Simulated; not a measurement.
`C=C=CCF` + `OC(F)[SiH3]` → `FCOC(F)[SiH3]` + `C=C=C`  (substitution at a C–C bond)

Program: an electronic-structure code. Geometries: PBE0-D4/def2-TZVP. ΔE: electronic, gas phase. CBS: MP2 limit from def2 TZ/QZ plus the TZ coupled-cluster correction, frozen cores. This one scheme is used for every species. DFT in def2-TZVPP. B3LYP here is the variant with VWN-RPA as its local correlation; programs differ in this. Each species was taken in one conformer, which may not be the lowest.

`C=C=CCF`:

Cartesian coordinates in Å:
```
C 0.356 -1.972 -0.625
C 0.408 -0.797 -0.074
C 0.455 0.388 0.464
C -0.560 1.445 0.187
F -1.184 1.830 1.364
H -0.165 -2.793 -0.144
H 0.834 -2.167 -1.579
H 1.266 0.642 1.142
H -0.086 2.341 -0.230
H -1.324 1.084 -0.504
```

`OC(F)[SiH3]`:

Z-matrix (Å, degrees):
```
C
F 1 1.398
Si 1 1.913 2 108.7
O 1 1.377 2 110.0 3 -119.2
H 1 1.099 2 104.9 3 120.5
H 3 1.484 1 108.2 2 56.3
H 3 1.485 1 108.8 2 175.4
H 3 1.482 1 108.9 2 -64.0
H 4 0.963 1 109.6 2 -70.3
```

`FCOC(F)[SiH3]`:

Cartesian coordinates in Å:
```
F 2.347 -1.104 -0.029
C 1.096 -1.672 -0.027
O 0.153 -0.760 -0.467
C -0.159 0.244 0.441
F -0.951 -0.284 1.457
Si -1.129 1.612 -0.476
H 0.888 -2.007 0.993
H 1.093 -2.499 -0.738
H 0.749 0.616 0.932
H -1.528 2.638 0.519
H -2.322 1.003 -1.108
H -0.237 2.214 -1.498
```

`C=C=C`:

Cartesian coordinates in Å:
```
C 0.500 -0.851 -0.845
C 0.000 0.000 0.000
C -0.500 0.851 0.845
H 0.169 -0.876 -1.878
H 1.263 -1.560 -0.542
H -1.376 0.606 1.436
H -0.056 1.831 0.983
```

Is it downhill or uphill in electronic energy at CCSD(T)/CBS, and by how much? (An estimate is asked.)

The calculation gave: Uphill: ΔE = +0.14 eV.

What do these levels give: PBE-D4, PBE0-D4, ωB97M-V, PBE, r2SCAN, B3LYP, HF/def2-TZVPP, CCSD(T)/def2-TZVPP, HF/def2-QZVPP, SCS-MP2/def2-QZVPP, MP2/CBS(def2), CCSD/CBS(def2)? (Estimate.)

The calculation gave: PBE-D4 0.15, PBE0-D4 0.15, ωB97M-V 0.11, PBE 0.16, r2SCAN 0.11, B3LYP 0.12, HF/def2-TZVPP 0.06, CCSD(T)/def2-TZVPP 0.10, HF/def2-QZVPP 0.06, SCS-MP2/def2-QZVPP 0.15, MP2/CBS(def2) 0.19, CCSD/CBS(def2) 0.15 eV.

Largest T1 diagnostic among the species: 0.012.

In def2-TZVPP, CCSD(T) changes the Hartree–Fock value by +0.05 eV (the triples alone add −0.00 eV) and MP2 changes it by +0.09 eV.

Wall-clock times of runs on species here (7 to 12 atoms): PBE-D4/def2-TZVPP single point (4 runs), 0.75 to 3.5 s each on 2 to 4 threads; B97M-V/def2-TZVPP single point (3 runs), 2.4 to 11 s each on 2 to 4 threads; wB97M-V/def2-TZVPP single point (4 runs), 2.8 to 20 s each on 2 to 4 threads; PBE0-D4/def2-TZVP relaxation (4 runs), 4.2 to 32 s each on 2 to 4 threads; CCSD(T)/def2-TZVPP single point (4 runs), 6.5 s to 8.3 min each on 2 to 4 threads; CCSD(T)/def2-QZVPP single point, 1.9 min on 4 threads. The processor was Arm Neoverse V1 (where recorded). Some hosts were shared, and the program was a development build.
